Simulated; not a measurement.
Kinetic energies: the exact non-interacting value of the Kohn-Sham orbitals and orbital-free approximations, in hartree. Species: Li2+ 1s1; Ra [Rn] 7s2; Co4+ [Ar] 3d5; Am2+ [Rn] 5f7; Ho56+ [Ne] 3s1. Method: non-relativistic Kohn-Sham, LDA (Slater exchange, Perdew-Wang correlation), spin-polarised, spherical densities, point nucleus; computed with a radial shooting solver on a logarithmic mesh with Libxc functionals. Every spin shell is full or empty, so the densities are truly spherical. Functionals are evaluated on that one density, not self-consistently.

functional,Li2+,Ra,Co4+,Am2+,Ho56+
exact,4.38013,23081.9,1374.54,27681.9,8591.36
Thomas-Fermi,4.0091,22052,1285.4,26477,8057.8
TF + vW,8.3892,29959,1993.8,35720,12717
TF + vW/5,4.8851,23633,1427.1,28326,8989.6
APBEK,4.4676,23095,1375.7,27698,8639.7
revAPBEK,4.5066,23125,1379.3,27732,8665.2
Perdew 92,4.4968,22932,1364.3,27506,8576.5
Thakkar,4.4830,22899,1368.9,27456,8600.9
Pearson,4.2741,22898,1356.8,27467,8505.0
LKT,7.1150,26624,1715.2,31811,10935
PG1,6.7933,25840,1646.0,30895,10494
DePristo-Kress,4.5024,23038,1373.4,27629,8629.9
Ernzerhof,4.6661,22976,1370.2,27557,8633.1

Time and hardware: 5 timed runs behind this needed 0.05 to 0.29 s of wall time each (median 0.13 s), on one thread (processor not recorded).
